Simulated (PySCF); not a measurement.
Precursor series Zn OCH3-N(CH3)2. Isolated molecules, 0 K electronic values unless said otherwise. One relaxed conformer stands for each flexible species; it need not be the lowest.

The charge on the central atom (Mulliken) from two functionals at the same geometries (r2SCAN-D4/def2-SVP), both in PySCF: PBE-D3(BJ)/def2-TZVP and B3LYP-D3(BJ)/def2-TZVP. B3LYP has the VWN-RPA correlation part, as in Gaussian. 

```csv
species,B3LYP-D3(BJ)/def2-TZVP (e)
0 of 2 OCH3 replaced by N(CH3)2 ([Zn(OCH3)2]),0.58
1 of 2 OCH3 replaced by N(CH3)2 ([Zn(OCH3)(N(CH3)2)]),0.38
2 of 2 OCH3 replaced by N(CH3)2 ([Zn(N(CH3)2)2]),0.16
```

**Question.** What does PBE-D3(BJ)/def2-TZVP give for each?

**Answer.** 
- 0 of 2 OCH3 replaced by N(CH3)2 ([Zn(OCH3)2]): 0.45
- 1 of 2 OCH3 replaced by N(CH3)2 ([Zn(OCH3)(N(CH3)2)]): 0.25
- 2 of 2 OCH3 replaced by N(CH3)2 ([Zn(N(CH3)2)2]): 0.03
Over these rows, drawn at random from the members with no instability flagged (it was tested for open shells, ions and some series alone), PBE minus B3LYP-D3(BJ): mean -0.13 e, from -0.13 e to -0.13 e.
